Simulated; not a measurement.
A nudged elastic band was laid between two geometries of C₂H₇NOSi (12 atoms, charge 0, multiplicity 1).

Level of theory: RKS PBE0-D4/def2-SVP.

```
movable images  : 5
climbing image  : yes
spring          : 5.0 eV/Å²
optimiser       : quadratic models (default)
start path      : through a guess of the saddle point
force threshold : 0.03 eV/Å
iteration limit : 60
end points      : relaxed
```

Image 0:

```xyz
12
Properties=species:S:1:pos:R:3
N -1.373 -0.749 1.350
C -0.080 -0.830 0.704
C 0.388 0.474 0.100
O -0.520 0.977 -0.931
Si 1.001 0.674 -1.609
H -2.040 -0.355 0.687
H -1.335 -0.093 2.129
H -0.134 -1.603 -0.082
H 0.675 -1.181 1.428
H 0.623 1.251 0.847
H 1.094 -0.480 -2.539
H 1.778 1.860 -2.049
```

Image 6:

```xyz
12
Properties=species:S:1:pos:R:3
N -1.385 -1.318 1.525
C -0.753 -0.804 0.436
C 0.332 0.009 0.418
O 0.542 2.211 -1.570
Si 1.015 0.654 -1.166
H -2.037 -2.080 1.414
H -0.962 -1.219 2.438
H -1.228 -1.090 -0.512
H 0.790 0.276 1.380
H 0.744 2.892 -0.923
H 0.504 -0.186 -2.288
H 2.514 0.598 -1.119
```

(1) Which bonds break or form, and what moves?

(2) Give the energies along the band, and the barrier.

(3) What is the geometry of the highest image?

Results:

(1) Bonds broken: C2–H9, C3–O4, C3–H10. Bonds formed: C3–H9, O4–H10.

(2) The run converged. The highest image is number 2 of 0 to 6, 1.83 eV above the first end and 3.39 eV above the last; the last end lies 1.56 eV below the first. The profile has 2 maxima (images 2, 4) with wells between them (image 3): this band takes more than one step, which may be the mechanism or a detour left from its start path. Neighbouring images differ by up to 2.1 eV, so the band resolves the path poorly. A vibrational analysis at the climbing image gives one clearly imaginary mode, 825i cm⁻¹: a first-order saddle point. The orbitals stay closed-shell, which can raise the energy where a bond breaks towards radicals; this wasn't checked here.

```tsv
image	path coordinate (Å)	energy (eV)	C2–H9 (Å)	C3–O4 (Å)	C3–H10 (Å)
0	0.00	0.00	1.10	1.46	1.10
1	2.25	0.08	1.10	1.46	1.10
2	4.49	1.83	1.28	2.27	1.10
3	6.65	-0.25	2.09	2.92	1.10
4	8.81	0.22	2.13	2.62	2.26
5	10.97	-1.26	2.11	2.77	2.56
6	13.12	-1.56	2.11	2.97	3.21
```

(3) 
```xyz
12
Properties=species:S:1:pos:R:3
N -1.439 -0.645 1.373
C -0.386 -0.720 0.506
C 0.443 0.367 0.134
O -0.350 1.672 -1.540
Si 0.965 0.789 -1.633
H -1.808 -1.495 1.775
H -1.563 0.197 1.920
H -0.401 -1.592 -0.159
H 0.814 -0.761 0.944
H 0.452 1.204 0.844
H 1.019 -0.475 -2.448
H 2.332 1.405 -1.682
```

Run time: 3.6 min on 2 threads of AMD EPYC 9R45 96-Core Processor (Zen 5), on a shared host, peak memory 0.26 GiB.
